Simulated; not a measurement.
Reaction (ligand exchange at a B–C bond): `BC([SiH3])[SiH2]Cl` + `COC(O)S` → `BSC(O)OC` + `[SiH3]C[SiH2]Cl`

Isolated molecules relaxed with PBE0-D4/def2-TZVP; ΔE leaves out vibrations. CCSD(T)/CBS adds triple-zeta CCSD(T) − MP2 to the extrapolated MP2 energy (def2 sets, frozen cores). Each species was taken in one conformer, which may not be the lowest.

`BC([SiH3])[SiH2]Cl`:

Z-matrix (Å, degrees):
```
C
Si 1 1.898
Si 1 1.858 2 106.0
B 1 1.536 2 101.4 3 119.8
H 1 1.093 2 108.0 3 -119.2
H 2 1.487 1 109.9 3 -25.1
H 2 1.488 1 111.0 3 -144.9
H 2 1.484 1 108.9 3 95.3
Cl 3 2.061 1 110.0 2 -175.6
H 3 1.484 1 111.5 2 -57.4
H 3 1.480 1 110.1 2 65.5
H 4 1.200 1 119.5 2 -67.7
H 4 1.196 1 121.6 2 109.1
```

`COC(O)S`:

```xyz
11

C    -0.497    1.541   -0.253
O    -0.399    0.212   -0.731
C    -0.040   -0.689    0.241
O     1.263   -0.398    0.655
S    -0.213   -2.380   -0.401
H    -1.198    1.600    0.590
H    -0.879    2.140   -1.078
H     0.476    1.925    0.062
H    -0.738   -0.642    1.095
H     1.563   -1.114    1.223
H     0.663   -2.195   -1.403
```

`BSC(O)OC`:

Z-matrix (Å, degrees):
```
C
S 1 1.876
O 1 1.378 2 110.2
O 1 1.367 2 110.9 3 -120.8
H 1 1.096 2 105.7 3 122.0
B 2 1.751 1 103.5 3 -124.9
C 3 1.410 1 114.7 2 71.5
H 4 0.964 1 108.4 2 73.0
H 6 1.192 2 117.1 1 -178.6
H 6 1.195 2 120.5 1 1.8
H 7 1.088 3 106.7 1 174.9
H 7 1.096 3 110.9 1 55.9
H 7 1.095 3 111.4 1 -65.7
```

`[SiH3]C[SiH2]Cl`:

```xyz
11

Si    1.046   -1.228    0.316
C    -0.617   -0.398    0.058
Si   -0.518    1.413   -0.332
Cl   -2.409    2.195   -0.583
H     0.866   -2.671    0.620
H     1.879   -1.098   -0.910
H     1.769   -0.587    1.446
H    -1.142   -0.905   -0.759
H    -1.221   -0.529    0.962
H     0.124    2.162    0.775
H     0.225    1.646   -1.594
```

```json
{"species": "`BC([SiH3])[SiH2]Cl`", "CCSD(T)/CBS(def2) energy (Eh)": "-1105.64058"}
{"species": "`COC(O)S`", "CCSD(T)/CBS(def2) energy (Eh)": "-627.81112"}
{"species": "`BSC(O)OC`", "CCSD(T)/CBS(def2) energy (Eh)": "-653.22473"}
{"species": "`[SiH3]C[SiH2]Cl`", "CCSD(T)/CBS(def2) energy (Eh)": "-1080.25737"}
```

Q: Work out ΔE.

A: ΔE = (-653.22473) + (-1080.25737) − (-1105.64058) − (-627.81112) = -0.03040 Eh = -79.8 kJ/mol.

Largest T1 diagnostic among the species: 0.014.

From PBE to PBE0 (25 % exact exchange), in def2-TZVPP and without D4, ΔE moves by +5.6 kJ/mol. The D4 term adds +3.5 kJ/mol with B3LYP and +1.7 kJ/mol with PBE0; it sums over pairs of atoms, weighted by their polarisabilities, and B3LYP, whose exchange is more repulsive, gets the larger term.

B3LYP here is the variant with VWN-RPA as its local correlation; programs differ in this.

Wall times of runs on species here (11 to 13 atoms): PBE0-D4/def2-TZVPP single point (4 runs), 1.5 to 6 s each on 2 to 4 threads, plus one NVIDIA H100 GPU for one of the runs; PBE0-D4/def2-TZVP relaxation (4 runs), 16 s to 2.7 min each on 2 to 4 threads, plus one NVIDIA H100 GPU for one of the runs; CCSD(T)/def2-TZVPP single point (4 runs), 14 s to 5.3 min each on 2 to 4 threads, plus one NVIDIA H100 GPU for one of the runs; PBE0-D4/def2-TZVP vibrational analysis, 3.5 min on 4 threads. They ran on various AMD EPYC, Arm Neoverse and Intel Xeon processors (where recorded). Some hosts and some GPUs were shared, and the program was a development build.
